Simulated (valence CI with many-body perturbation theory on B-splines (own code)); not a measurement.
Results of a calculation; reference values are marked as such.
# A CI+MBPT run for Fr47+

Method: valence CI with perturbative core correlation (CI+MBPT): four valence electrons over a frozen Dirac-Fock core [Kr], radial functions for each j: 6 s, 6 p, 5 d, 5 f, 1 g, with the one-electron correlation potential Σ1 (screened to all orders), the two-electron term Σ2, the three-electron term Σ3, Breit, model QED; selected single and double excitations, second order for the rest, scaled by the run's own slope (own B-spline code, finite nucleus).

Command, and the settings that its task file holds:

```sh
python run_cv.py task.json out
```

```
atom Fr  Z=87  mass_number=223  rms_radius_fm=5.6951
core [Kr]
valence 4d4
avg = 1
basis = S
breit = 1
cap = 1500
capref = 1200
cscale = 1
de = 0.0
dress = 0
eps = 2e-08
extrap = 1
h = 0.27
hh = 1
l2 = 3
lcore = 6
maxit = 60
n2 = 5
natural = 1
nlev = 21
nno = [3, 3, 3, 3, 1]
nroot = 26
ns = 3
nsp = [3, 3, 2, 2, 0]
pt2 = 1
qed = 1
rpa = 1
s1 = 1
s2 = 1
s3 = 1
screen = 1
tol = 2e-05
whole = 1
```

It took 25 s on 1 thread of Arm Neoverse V2, on a shared host.

Log. The first blocks belong to the next ion, which gives the ionisation energy. Fields: 2J, parity (1 odd), roots, reference size, generating configurations, candidates as configurations/state functions, variational space P, stored matrix elements, Davidson steps; e2 is the range of second-order energies in hartree. The first line gives the box (bohr), its intervals, the orbitals and the steps of their self-consistent field. Window is the range of levels sought, series limit the energy at which the first omitted orbital would enter, core excitation an estimate of the first excitation out of the core, left out the lowest levels not solved, and shifts from estimates the range by which levels moved from their first estimate, all in cm⁻¹.

```
rmax 3.1 intervals 57 orbitals 40 references ['4d4', '4d3 4f', '4d2 4f2', '4d3 5s', '4d 4f3'] scf 4 t 0.9
2J=3 par=0 roots 2 ref 38 generators 4 cand 1144/2800 P 65/150 nnz 0 it 0
2J=3 par=0 roots 2 ref 38 generators 8 cand 1737/4158 P 318/750 nnz 0 it 0
   second order: generators 10 cand 1802/4325 e2 -0.00016 -0.00009
reference levels 697, estimated 33, window 1047358 1/cm; series limit 10274232, core excitation 1681253
2J=0 par=0 roots 4 ref 26 generators 8 cand 3579/7860 P 132/298 nnz 0 it 0
2J=0 par=0 roots 4 ref 26 generators 10 cand 3460/7588 P 803/1500 nnz 0 it 5
   second order: generators 14 cand 3933/9132 e2 -0.00020 -0.00005
2J=2 par=0 roots 4 ref 44 generators 7 cand 3663/21454 P 64/300 nnz 0 it 0
2J=2 par=0 roots 4 ref 44 generators 10 cand 3611/21198 P 276/1493 nnz 0 it 6
   second order: generators 11 cand 4037/23612 e2 -0.00206 -0.00100
2J=8 par=0 roots 6 ref 85 generators 8 cand 3669/34878 P 41/296 nnz 0 it 0
2J=8 par=0 roots 6 ref 85 generators 11 cand 3641/34667 P 201/1499 nnz 0 it 5
   second order: generators 15 cand 4173/41995 e2 -0.00392 -0.00230
2J=4 par=0 roots 7 ref 78 generators 10 cand 3720/31543 P 42/300 nnz 0 it 0
2J=4 par=0 roots 7 ref 78 generators 11 cand 3691/31321 P 196/1485 nnz 0 it 5
   second order: generators 15 cand 4877/42510 e2 -0.00402 -0.00216
2J=6 par=0 roots 6 ref 77 generators 7 cand 3665/35622 P 40/299 nnz 0 it 0
2J=6 par=0 roots 6 ref 77 generators 10 cand 3637/35400 P 177/1495 nnz 0 it 5
   second order: generators 13 cand 4852/49547 e2 -0.00356 -0.00214
2J=10 par=0 roots 2 ref 63 generators 3 cand 2837/25446 P 45/290 nnz 0 it 0
2J=10 par=0 roots 2 ref 63 generators 7 cand 3512/29416 P 204/1500 nnz 0 it 5
   second order: generators 8 cand 3353/28206 e2 -0.00193 -0.00157
2J=12 par=0 roots 2 ref 54 generators 2 cand 924/3946 P 59/300 nnz 0 it 0
2J=12 par=0 roots 2 ref 54 generators 7 cand 3290/22423 P 281/1498 nnz 0 it 5
   second order: generators 9 cand 3760/28839 e2 -0.00109 -0.00102
left out: unestimated 1543030, estimated 1412646, shifts from estimates -309 to 0
operators 2.3
```

The Davidson iterations converged.

No measured spectrum was set against this ion. As an estimate, large intervals hold to a few tenths of a per cent, small ones and those within an open d or f shell to about a per cent. Among the levels kept, up to 860 cm⁻¹ of a level comes from second order outside the variational space, and about a tenth of that is noise between levels of different J, which matters for small intervals. Only levels of the ground parity were solved; by the run's estimate the other parity begins above the list, which can be wrong where configurations are misplaced.

| Quantity | Value |
| --- | --- |
| Valence energy | -392.5878 hartree |
| Ionisation energy | 2565.5 eV (NIST: 2564 ± 4 eV (theoretical)) |
| Reference configurations for the orbitals | 4d4, 4d3 4f, 4d2 4f2, 4d3 5s, 4d 4f3 |
| Radial orbitals | 40 |
| Box radius | 3.111 bohr |
| Largest variational space | 1500 |
| Lowest levels | (4d3/2^4) J=0 0, (4d3/2^3 4d5/2) J=1 312590, (4d3/2^3 4d5/2) J=4 363480, (4d3/2^3 4d5/2) J=2 374030, (4d3/2^3 4d5/2) J=3 386330, (4d3/2^2 4d5/2^2) J=0 [a] 660670, (4d3/2^2 4d5/2^2) J=2 [a] 660720, (4d3/2^2 4d5/2^2) J=4 [a] 674960, (4d3/2^2 4d5/2^2) J=3 [a] 679840, (4d3/2^2 4d5/2^2) J=5 697970, (4d3/2^2 4d5/2^2) J=6 712640, (4d3/2^2 4d5/2^2) J=1 715170, (4d3/2^2 4d5/2^2) J=3 [b] 727160, (4d3/2^2 4d5/2^2) J=4 [b] 732510 cm⁻¹ |

Levels are named by their leading jj configuration (3d3/2^4 stands for four electrons in 3d with j = 3/2), which in mixed levels can hold well under half, so a name can repeat and another be missing. Letters in brackets count levels of one name in rising energy.
